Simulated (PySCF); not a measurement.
A side-by-side comparison of computed properties.

First species: CrCp(SiH3)(CO)3, C₈H₈CrO₃Si (singlet state).
SMILES: `[O+]#[C-]->[Cr+]1234([SiH3])(<-[C-]#[O+])(<-[C-]#[O+])<-[cH]5[cH]->1[cH]->2[cH-]->3[cH]->45`

Second species: Ga(CNMe)Et3, C₈H₁₈GaN.
SMILES: `C[CH2][Ga](<-[C-]#[N+]C)([CH2]C)[CH2]C`

Levels: PBE0/def2-SVPD for HOMO energy, LUMO energy, HOMO–LUMO gap and static isotropic polarisability; TDDFT PBE0/def2-SVPD for lowest singlet excitation; TDA PBE0/def2-SVPD for lowest triplet excitation (Tamm–Dancoff). Geometries: PBE0-D3(BJ)/def2-SVP. Each species is one conformer at its optimised geometry, gas phase, non-relativistic unless stated. Electronic properties by PySCF.

```json
{"property": "HOMO energy", "column X": "-6.99 eV", "column Y": "-6.13 eV"}
{"property": "LUMO energy", "column X": "-1.03 eV", "column Y": "-0.68 eV"}
{"property": "HOMO–LUMO gap", "column X": "5.96 eV", "column Y": "5.45 eV"}
{"property": "lowest singlet excitation", "column X": "3.75 eV", "column Y": "4.36 eV"}
{"property": "lowest triplet excitation (Tamm–Dancoff)", "column X": "3.30 eV", "column Y": "4.19 eV"}
{"property": "static isotropic polarisability", "column X": "149.9 au", "column Y": "139.0 au"}
```

(1) Which column belongs to which species?

(2) How does each property change from the first species to the second?

Answers

(1) Column X is the first species and column Y the second. The first has 21 atoms and 118 electrons, the second 28 and 104.

(2) HOMO energy +0.86 eV; LUMO energy +0.35 eV; HOMO–LUMO gap -0.51 eV; lowest singlet excitation +0.61 eV; lowest triplet excitation (Tamm–Dancoff) +0.89 eV; static isotropic polarisability -10.9 au.

On the first: S1 lies 2.21 eV below the HOMO–LUMO gap; its leading configuration is HOMO→LUMO+1, weight 0.74. The 15 singlets span 3.75 to 5.51 eV, and their oscillator strengths add up to 0.06.

On the second: No computed singlet falls in the visible range (750 to 380 nm, 1.65 to 3.26 eV); S1 lies 1.10 eV above its blue end. S1 lies 1.09 eV below the HOMO–LUMO gap. The calculation is non-relativistic and has no spin–orbit coupling, an omission that weighs most on gallium.

Time and hardware: of two timed runs behind this (TDDFT PBE0/def2-SVPD; inputs of 21 to 28 atoms), the shorter took 75 s of wall time and the longer 2.2 min, on 2 threads of AMD EPYC 9R45 or Intel Xeon Platinum 8124M. The hosts were shared, so the times are rough.
